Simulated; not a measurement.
Species: Cm3+. Configuration: [Rn] 5f7. All-electron calculation, Dirac Kohn-Sham, BLYP, spin-unpolarised, spherical densities, finite nucleus; open shells fill j = l - 1/2 first; Fermi nuclear charge, rms radius 5.8153 fm. Program: a radial shooting solver on a logarithmic mesh with Libxc functionals.

X-ray form factor f0, the Fourier transform of the density (f0(0) = 93):

sin(theta)/lambda (1/angstrom),f0 (electrons)
0.05,92.087
0.1,89.518
0.15,85.734
0.2,81.281
0.25,76.645
0.3,72.163
0.4,64.247
0.5,57.787
0.6,52.429
0.8,43.901
1,37.419
1.25,31.175
1.5,26.180
2,18.995

Cost: the run behind this took 0.25 s of wall time on one thread of Intel Xeon Platinum 8488C. The host was shared, so the time is rough.
